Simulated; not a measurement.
Isolated molecules relaxed with PBE0-D4/def2-TZVP; ΔE leaves out vibrations. CBS: MP2 limit from def2 TZ/QZ plus the TZ coupled-cluster correction, frozen cores. Functionals use def2-TZVPP. B3LYP here is the variant with VWN-RPA as its local correlation; programs differ in this. HSE06 is defined as in plane-wave codes. Scalar relativity is left out up to krypton. One conformer a species, not always the lowest.

Reaction (redistribution): `B[SiH]([SiH3])[SiH3]` + `[NH2][Zn][NH2]` → `N[SiH]([SiH3])[SiH3]` + `[BH2][Zn][NH2]`

`B[SiH]([SiH3])[SiH3]`:

```xyz
13

B    -1.402    0.518    1.567
Si   -0.351   -0.623    0.322
Si   -0.794    0.066   -1.875
Si    1.926   -0.162    0.639
H    -1.258    1.704    1.516
H    -2.173    0.078    2.367
H    -0.581   -2.092    0.438
H    -0.452    1.507   -2.011
H    -2.227   -0.119   -2.229
H     0.034   -0.716   -2.833
H     2.365   -0.492    2.022
H     2.745   -0.955   -0.318
H     2.169    1.285    0.395
```

`[NH2][Zn][NH2]`:

```xyz
7

N    -1.433    0.798    0.776
Zn   -0.019    0.019   -0.044
N     1.328   -0.693   -1.023
H    -1.708    0.442    1.680
H    -1.462    1.807    0.810
H     1.105   -1.451   -1.652
H     2.189   -0.920   -0.546
```

`N[SiH]([SiH3])[SiH3]`:

```xyz
13

N     0.200    1.715    0.904
Si    0.093    0.008    0.653
Si   -1.999   -0.474   -0.278
Si    1.798   -0.636   -0.815
H    -0.552    2.199    1.368
H     1.088    2.130    1.139
H     0.232   -0.832    1.889
H    -2.119    0.103   -1.644
H    -3.094    0.088    0.562
H    -2.186   -1.948   -0.363
H     3.126   -0.174   -0.318
H     1.582   -0.057   -2.168
H     1.832   -2.119   -0.929
```

`[BH2][Zn][NH2]`:

Cartesian coordinates in Å:
```
B 0.898 -1.206 -1.196
Zn -0.052 0.069 0.076
N -0.887 1.195 1.225
H 0.422 -2.254 -1.531
H 1.973 -0.961 -1.667
H -1.809 1.052 1.602
H -0.544 2.104 1.489
```

| level | ΔE (kcal/mol) | difference from CCSD(T)/CBS |
| --- | --- | --- |
| LDA (SPW92) | -1.6 | 0.0 |
| PBE-D4 | -1.4 | 0.2 |
| BLYP-D4 | -3.4 | -1.8 |
| r2SCAN-D4 | -2.0 | -0.4 |
| B97M-V | -2.3 | -0.7 |
| PBE0-D4 | -1.8 | -0.2 |
| B3LYP-D4 | -3.6 | -2.0 |
| r2SCANh-D4 | -2.1 | -0.5 |
| r2SCAN0-D4 | -2.3 | -0.7 |
| BHLYP-D4 | -4.3 | -2.7 |
| CAM-B3LYP-D4 | -4.2 | -2.6 |
| ωB97X-V | -3.0 | -1.4 |
| ωB97M-V | -4.1 | -2.5 |
| B2PLYP | -2.7 | -1.1 |
| PBE-QIDH | -1.6 | 0.0 |
| PBE | -1.4 | 0.2 |
| revPBE | -1.4 | 0.2 |
| BLYP | -3.4 | -1.8 |
| r2SCAN | -2.0 | -0.4 |
| B3LYP | -3.7 | -2.1 |
| r2SCANh | -2.1 | -0.5 |
| r2SCAN0 | -2.3 | -0.7 |
| HSE06 | -1.8 | -0.2 |
| BHLYP | -4.6 | -3.0 |
| CAM-B3LYP | -4.3 | -2.7 |
| LC-ωPBE | -2.8 | -1.2 |
| RPA@PBE/def2-TZVPP | -1.1 | 0.5 |
| HF/def2-SVP | -5.5 | -3.9 |
| CCSD/def2-SVP | -2.4 | -0.8 |
| CCSD(T)/def2-SVP | -2.1 | -0.5 |
| HF/def2-TZVPP | -5.6 | -4.0 |
| MP2/def2-TZVPP | -1.0 | 0.6 |
| SCS-MP2/def2-TZVPP | -1.9 | -0.3 |
| CCSD/def2-TZVPP | -2.1 | -0.5 |
| CCSD(T)/def2-TZVPP | -1.3 | 0.3 |
| HF/def2-QZVPP | -5.4 | -3.8 |
| SCS-MP2/def2-QZVPP | -2.0 | -0.4 |
| HF/CBS(def2) | -5.3 | -3.7 |
| MP2/CBS(def2) | -1.2 | 0.4 |
| CCSD/CBS(def2) | -2.3 | -0.7 |
| CCSD(T)/CBS | -1.6 | 0 |

What do rigid-rotor, harmonic-oscillator terms from PBE0-D4/def2-TZVP frequencies (298.15 K, 1 bar) make of the CCSD(T)/CBS value? (Best estimate.)

The calculation gave: ΔZPE = -0.3 kcal/mol, ΔH = -1.7 kcal/mol, ΔS = 5 J/(mol·K), ΔG = -2.1 kcal/mol. Modes under 50 cm⁻¹ make the entropy rough.

Largest T1 diagnostic among the species: 0.016.

In def2-TZVPP, CCSD(T) changes the Hartree–Fock value by +4.2 kcal/mol (the triples alone add +0.7 kcal/mol) and MP2 by +4.5 kcal/mol. From BLYP to BHLYP (50 % exact exchange), in def2-TZVPP and without D4, ΔE moves by −1.2 kcal/mol. Leaving LDA and LC-ωPBE aside and taking each functional with its dispersion term where it has one, the values spread over 3.0 kcal/mol, from BHLYP-D4 to PBE-D4.

CCSD(T)/CBS has its own doubt, a few kJ/mol, so smaller differences from it don't rank the levels.

Wall-clock times of runs on species here (7 to 13 atoms): BLYP-D4/def2-TZVPP single point (4 runs), 0.85 to 2.6 s each on 2 to 4 threads; PBE0-D4/def2-TZVPP single point (4 runs), 1.2 to 3.2 s each on 2 to 4 threads; B3LYP-D4/def2-TZVPP single point (4 runs), 1.9 to 4.7 s each on 2 to 4 threads; r2SCANh-D4/def2-TZVPP single point (4 runs), 1.9 to 5 s each on 2 to 4 threads; MP2/def2-QZVPP single point (2 runs), 8.5 to 20 s each on 4 threads; CCSD(T)/def2-TZVPP single point (2 runs), 39 s to 1.8 min each on 4 threads. They ran on various AMD EPYC and Arm Neoverse processors (where recorded). Some hosts were shared, so the times are rough. The program was a development build.
